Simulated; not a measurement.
def2 core potentials replace the inner electrons of Sn.

Species: adamantane-like cage (HSn)3(vinylSn)O6 (charge 0, multiplicity 1).

### Question
Give a relaxed geometry from the program with B3LYP-D3(BJ)/def2-SVP.

### Answer
the end point of this relaxation.
Z-matrix (Å, degrees):
```
Sn
O 1 1.9978
Sn 2 1.9927 1 118.61
O 3 1.9944 2 104.78 1 -54.22
O 3 1.9945 2 104.81 1 55.56
Sn 5 1.9945 3 118.09 2 -54.50
O 6 1.9921 5 104.75 3 54.45
O 6 1.9945 7 104.82 1 54.28
Sn 8 1.9945 6 118.41 7 -54.72
O 9 1.9902 8 104.72 6 55.13
H 3 1.7001 2 114.08 1 -179.31
H 6 1.7001 7 114.10 1 179.36
H 9 1.7002 10 114.29 1 179.83
C 1 2.1199 2 116.93 3 174.64
C 14 1.3361 1 118.74 2 -121.09
H 14 1.0942 15 122.04 1 179.92
H 15 1.0950 14 122.05 16 -179.88
H 15 1.0968 17 116.68 14 -179.94
```
